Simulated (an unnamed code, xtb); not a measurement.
One start, two levels: H8Si4 (intended: SMILES [SiH2]1[SiH2][SiH2][SiH2]1), every atom displaced at random, sigma 0.10 A.

```xyz
12

Si     0.4454     1.4870     0.8792
Si    -0.6486     0.9691    -1.1331
Si    -0.2435    -1.4483    -0.6804
Si     0.4848    -0.9312     1.1118
H      1.3796     2.0149     0.7330
H     -0.4327     1.9216     1.6823
H      0.4254     1.2934    -2.2134
H     -2.0213     1.2393    -1.3238
H      0.7288    -1.9920    -1.6922
H     -1.6997    -2.0006    -0.8024
H      1.8003    -1.1261     1.1298
H     -0.2183    -1.4271     2.3091
```
Charge 0, spin multiplicity 1.

With GFN2-xTB as run in xtb the first stationary point (minimum) lies 167.5 kcal/mol below the start; the intended bonds are there; point group D4h.

Task: What does PBE0-D3(BJ)/def2-TZVP, restricted in the unnamed code give from the same start?

Result: The same connectivity: the first stationary point (minimum) lies 127.4 kcal/mol below the start; the intended bonds are there; point group D2d.
Bonds (Å): Si1–Si2 2.351, Si1–Si4 2.351, Si1–H5 1.487, Si1–H6 1.490, Si2–Si3 2.351, Si2–H7 1.490, Si2–H8 1.487, Si3–Si4 2.351, Si3–H9 1.487, Si3–H10 1.490, Si4–H11 1.490, Si4–H12 1.487; angles (°): Si2–Si1–Si4 86.6, Si2–Si1–H5 120.1, Si2–Si1–H6 109.3, Si4–Si1–H5 120.1, Si4–Si1–H6 109.3, H5–Si1–H6 109.3, Si1–Si2–Si3 86.6, Si1–Si2–H7 109.3, Si1–Si2–H8 120.1, Si3–Si2–H7 109.3, Si3–Si2–H8 120.1, H7–Si2–H8 109.3, Si2–Si3–Si4 86.6, Si2–Si3–H9 120.1 (the first ones only).  Bonds are judged by distance (1.2 times the sum of covalent radii, 1.32 for bridging hydrogen, 1.5 where pieces are held stiffly; atoms across a flat four-ring of two O, N, S or halogen bridges, and doubly bridged s-block atoms, are not joined).
